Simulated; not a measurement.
A set of 12 reactions (redistribution), with CCSD(T)/CBS values in kJ/mol:

```csv
reaction,ΔE
`[CH3][Al]([OH])[O][SiH3]` + `OCS[SiH3]` → `[CH3][Al]([OH])[OH]` + `[SiH3]OCS[SiH3]`,28.4
`[F][Al]([F])[Zn][O][SiH3]` + `C=CCO[SiH3]` → `[SiH3][O][Zn][O][SiH3]` + `C=C[CH2][Al]([F])[F]`,-88.7
`[AlH2][Cl]` + `C[NH][GeH]([F])[O]C` → `C[NH][AlH2]` + `C[O][GeH]([F])[Cl]`,24.0
`O[Si](O)(F)N[SiH2]Cl` + `C=C[SiH3]` → `O[Si](O)(F)[SiH3]` + `C=CN[SiH2]Cl`,132.8
`C[O][Zr]([OH])([SeH])[O]C` + `[CH3][GeH]([Cl])[SeH]` → `C[O][Zr]([SeH])([SeH])[O]C` + `[CH3][GeH]([OH])[Cl]`,37.5
`ClB(Cl)Br` + `CC[SiH2]Br` → `CB(Cl)Br` + `ClC[SiH2]Br`,88.7
`CN(C)[Si](O)(O)O` + `O[SiH2]N[Si](O)(O)O` → `O[Si](O)(O)N[Si](O)(O)O` + `CN(C)[SiH2]O`,-10.9
`[NH2][Y]([F])[Cl]` + `F[SiH]([SiH3])[SiH2]Cl` → `[F][Y]([Cl])[Cl]` + `N[SiH2][SiH](F)[SiH3]`,-70.5
`[CH3][Sn]([F])([F])[Br]` + `O[SiH2]B(F)F` → `[F][Sn]([F])([F])[Br]` + `CB(F)[SiH2]O`,127.6
`C=C[SiH2]N[SiH3]` + `B[SeH]` → `C=C[SiH3]` + `[SiH3]NB[SeH]`,-49.1
`C[SiH2]B[SiH3]` + `C=[N][SnH3]` → `C=NB[SiH3]` + `C[SiH2][SnH3]`,-181.2
`C=C([SiH3])S` + `[SiH3][CH2][GaH][Cl]` → `C=C(S)[SiH2][SiH3]` + `[CH3][GaH][Cl]`,5.3
```

Gas-phase electronic energies from the program, PBE0-D4/def2-TZVP geometries. CBS: MP2 limit from def2 TZ/QZ plus the TZ coupled-cluster correction, frozen cores. This one scheme is used for every species. Functionals use def2-TZVPP. B3LYP here is the variant with VWN-RPA as its local correlation; programs differ in this. Elements past krypton have def2 core potentials. For Br, Ga, Ge, Se, Sn, Y, Zr outer-core shells are correlated without core-valence functions, which leaves a few kJ/mol of doubt a bond. Scalar relativity is left out up to krypton. Each species was taken in one conformer, which may not be the lowest.

Problem. Give the mean, mean absolute and largest difference (level minus CCSD(T)/CBS, kJ/mol) for: r2SCAN-D4, B3LYP-D4, ωB97X-V, B2PLYP, PBE, r2SCAN, PBE0, B3LYP, HF/def2-TZVPP, SCS-MP2/def2-TZVPP, CCSD/def2-TZVPP, HF/def2-QZVPP, SCS-MP2/def2-QZVPP, MP2/CBS(def2). (Estimate.)

Solution. The program gave:
```tsv
level	mean	mean absolute	largest
r2SCAN-D4	-4.4	5.6	-18.3
B3LYP-D4	-1.9	6.6	18.9
ωB97X-V	-0.7	3.9	-11.3
B2PLYP	-1.3	3.9	-9.6
PBE	-6.3	12.5	-39.2
r2SCAN	-4.5	5.9	-18.8
PBE0	-3.9	8.3	-25.4
B3LYP	-2.3	7.9	23.0
HF/def2-TZVPP	4.6	7.9	19.0
SCS-MP2/def2-TZVPP	1.2	3.8	6.4
CCSD/def2-TZVPP	1.3	2.1	6.7
HF/def2-QZVPP	4.0	7.7	-18.9
SCS-MP2/def2-QZVPP	0.9	2.8	-7.5
MP2/CBS(def2)	-0.1	4.0	-15.4
```

The largest T1 diagnostic in the set is 0.017, for `C=NB[SiH3]` (customary mark 0.02).

CCSD(T)/CBS is a level of theory with its own doubt, and the functionals carry their triple-zeta basis error, so these figures describe this set and don't rank the functionals.

Wall-clock times of runs on species here (4 to 16 atoms): PBE0-D4/def2-TZVPP single point (47 runs), 0.5 to 11 s each on 2 to 4 threads, plus one NVIDIA H100 GPU for 9 of the runs; wB97X-V/def2-TZVPP single point (47 runs), 1.4 to 21 s each on 2 to 4 threads, plus one NVIDIA H100 GPU for 9 of the runs; MP2/def2-QZVPP single point (42 runs), 3.9 to 46 s each on 2 to 4 threads, plus one NVIDIA H100 GPU for 7 of the runs; PBE0-D4/def2-TZVP vibrational analysis (36 runs), 2.9 s to 4.3 min each on 2 to 4 threads, plus one NVIDIA H100 GPU for 5 of the runs. They ran on various AMD EPYC, Arm Neoverse and Intel Xeon processors (where recorded). Some hosts and some GPUs were shared, and the program was a development build.
